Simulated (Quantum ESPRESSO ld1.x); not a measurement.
All-electron atom: the californium ion Cf3+ in [Rn] 5f9 (the NIST ground configuration).

Method: scalar-relativistic Kohn-Sham, LDA (Slater exchange, Perdew-Zunger correlation), spin-polarised, spherical densities, point nucleus; open shells are filled with parallel spins first; computed with ld1.x of Quantum ESPRESSO 7.5.

Energy parts (eV):
total: -896022.4
kinetic: 1088002.4
electron-nucleus: -2297672.9
Hartree: 327625.6
exchange-correlation: -13977.4

Orbitals (lengths in bohr, moments of r in powers of bohr; <r^-3> diverges for s and p1/2):
1s down: occ. 1; eigenvalue (eV) -135767; <r^2> 0.0002172; <r> 0.01237
1s up: occ. 1; eigenvalue (eV) -135767; <r^2> 0.0002172; <r> 0.01237
2s up: occ. 1; eigenvalue (eV) -26043.3; <r^2> 0.003219; <r> 0.05192
2s down: occ. 1; eigenvalue (eV) -26043.2; <r^2> 0.003219; <r> 0.05192
2p up: occ. 3; eigenvalue (eV) -21091.5; <r^2> 0.002993; <r> 0.04937; <r^-3> 62490
2p down: occ. 3; eigenvalue (eV) -21091.4; <r^2> 0.002993; <r> 0.04937; <r^-3> 62490
3s up: occ. 1; eigenvalue (eV) -6727.82; <r^2> 0.02066; <r> 0.1342
3s down: occ. 1; eigenvalue (eV) -6727.17; <r^2> 0.02066; <r> 0.1342
3p up: occ. 3; eigenvalue (eV) -5375.21; <r^2> 0.02280; <r> 0.1401; <r^-3> 15540
3p down: occ. 3; eigenvalue (eV) -5374.53; <r^2> 0.02280; <r> 0.1401; <r^-3> 15540
3d up: occ. 5; eigenvalue (eV) -4322.53; <r^2> 0.01909; <r> 0.1279; <r^-3> 1622
3d down: occ. 5; eigenvalue (eV) -4321.98; <r^2> 0.01909; <r> 0.1279; <r^-3> 1622
4s up: occ. 1; eigenvalue (eV) -1796.76; <r^2> 0.09408; <r> 0.2888
4s down: occ. 1; eigenvalue (eV) -1796.28; <r^2> 0.09408; <r> 0.2888
4p up: occ. 3; eigenvalue (eV) -1356.58; <r^2> 0.1121; <r> 0.3142; <r^-3> 4228
4p down: occ. 3; eigenvalue (eV) -1356.14; <r^2> 0.1120; <r> 0.3142; <r^-3> 4227
4d up: occ. 5; eigenvalue (eV) -956.203; <r^2> 0.1213; <r> 0.3249; <r^-3> 407.1
4d down: occ. 5; eigenvalue (eV) -955.715; <r^2> 0.1213; <r> 0.3248; <r^-3> 407.1
4f up: occ. 7; eigenvalue (eV) -545.916; <r^2> 0.1160; <r> 0.3157; <r^-3> 93.37
4f down: occ. 7; eigenvalue (eV) -545.236; <r^2> 0.1159; <r> 0.3156; <r^-3> 93.38
5s up: occ. 1; eigenvalue (eV) -433.664; <r^2> 0.3872; <r> 0.5886
5s down: occ. 1; eigenvalue (eV) -431.644; <r^2> 0.3861; <r> 0.5877
5p up: occ. 3; eigenvalue (eV) -293.274; <r^2> 0.4992; <r> 0.6670; <r^-3> 1078
5p down: occ. 3; eigenvalue (eV) -290.784; <r^2> 0.4977; <r> 0.6659; <r^-3> 1084
5d up: occ. 5; eigenvalue (eV) -157.557; <r^2> 0.6768; <r> 0.7722; <r^-3> 86.67
5d down: occ. 5; eigenvalue (eV) -154.723; <r^2> 0.6754; <r> 0.7712; <r^-3> 87.17
6s up: occ. 1; eigenvalue (eV) -86.2108; <r^2> 1.833; <r> 1.281
6s down: occ. 1; eigenvalue (eV) -83.7607; <r^2> 1.858; <r> 1.290
6p up: occ. 3; eigenvalue (eV) -52.4892; <r^2> 2.833; <r> 1.589; <r^-3> 175.7
6p down: occ. 3; eigenvalue (eV) -50.7257; <r^2> 2.905; <r> 1.609; <r^-3> 168.9
5f up: occ. 7; eigenvalue (eV) -34.2482; <r^2> 1.503; <r> 1.117; <r^-3> 10.42
5f down: occ. 2; eigenvalue (eV) -31.5531; <r^2> 1.570; <r> 1.137; <r^-3> 10.22

The highest occupied level is 5f down at -31.553 eV. Summed over all electrons, <r^2> = 49.18 bohr^2, which gives a Langevin (diamagnetic) susceptibility term of -38.9 x 10^-6 cm^3/mol. The density falls to 0.001 e/bohr^3 at r = 3.37 bohr. Spin moment in Bohr magnetons: 5. For comparison, the ionisation energy in NIST's Atomic Spectra Database is 37.7 eV (semi-empirical). In exact Kohn-Sham theory the highest level is minus the ionisation energy, but local and semilocal functionals leave it too shallow, through self-interaction and a potential that decays too fast; potentials with the right tail come closer.

Beside tabulated values, note that scalar-relativistic runs lack spin-orbit coupling.

Run time: the calculation behind this needed 1.1 s of wall time on one thread (processor not recorded).
